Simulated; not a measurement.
All-electron atom: At3+ in [Hg] 6p1 7s1 (not the ground configuration). All-electron calculation, Dirac Kohn-Sham, PBE, spin-unpolarised, spherical densities, point nucleus; open shells fill j = l - 1/2 first. Program: a radial shooting solver on a logarithmic mesh with Libxc functionals.

Normalised radial functions P(r) = r R(r) (large component), r in bohr:

r,5p3/2,6s1/2
0.00111,0.0025,0.0493
0.001517,0.0044,0.0603
0.002072,0.0078,0.0726
0.002854,0.0139,0.0856
0.003898,0.0240,0.0970
0.005326,0.0409,0.1042
0.007334,0.0687,0.1023
0.01002,0.1103,0.0855
0.01369,0.1688,0.0478
0.01885,0.2435,-0.0149
0.02575,0.3137,-0.0900
0.03518,0.3421,-0.1502
0.04845,0.2644,-0.1466
0.06619,0.0379,-0.0405
0.09043,-0.2840,0.1330
0.1245,-0.4778,0.2261
0.1701,-0.2477,0.0734
0.2324,0.3443,-0.2282
0.3201,0.6949,-0.2850
0.4373,0.2161,0.0979
0.5974,-0.7345,0.4671
0.8227,-1.2435,0.2412
1.124,-0.9576,-0.4294
1.535,-0.4195,-0.8704
2.114,-0.0976,-0.7440
2.889,-0.0113,-0.3516
3.946,-0.0005,-0.0896
5.435,0.0000,-0.0096
7.425,0.0000,-0.0004
10.14,0.0000,0.0000

5p3/2: eigenvalue -142.63 eV, 3 radial nodes at r = 0.0688, 0.196, 0.471 bohr, <r> = 0.919 bohr, 90 % of the charge inside 1.32 bohr. 6s1/2: eigenvalue -50.081 eV, 5 radial nodes at r = 0.0176, 0.0715, 0.184, 0.411, 0.928 bohr, <r> = 1.83 bohr, 90 % of the charge inside 2.60 bohr.

Run time: the calculation behind this took 0.26 s on one thread (processor not recorded).
